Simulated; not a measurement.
Basis-set extrapolation for `[CH2][SiH](O)F` radical (PBE0-D4/def2-TZVP geometry, frozen core). Multiplicity 2, UHF reference.

```csv
,def2-TZVPP,def2-QZVPP
HF,-503.632943,-503.652923
MP2 correlation,-0.749468,-0.813478
CCSD(T) correlation,-0.802597,not run
```

Energies in hartree. Use E(X) = E(∞) + A·exp(−7.88·√X) for Hartree–Fock and E(X) = E(∞) + B·X^(−2.97) for correlation, with X = 3 and 4, and add CCSD(T) minus MP2 of the smaller set to the MP2 limit.

Problem. What is the CCSD(T) energy at the basis-set limit?

Solution. HF limit: -503.652923 + (-0.019980) × 0.13774 = -503.65568. MP2 limit: -0.813478 + (-0.064010) × 0.74074 = -0.86089. Higher-order term: -0.802597 − (-0.749468) = -0.05313. Total: -504.56970 hartree, 352.2 kJ/mol below CCSD(T)/def2-TZVPP.

Wall-clock times of runs on this molecule (8 atoms): PBE0-D4/def2-TZVPP single point, 1.3 s; CCSD(T)/def2-TZVPP single point, 51 s. They ran on 4 threads of Intel Xeon Platinum 8581C. The hosts were shared, so the times are rough. The program was a development build.
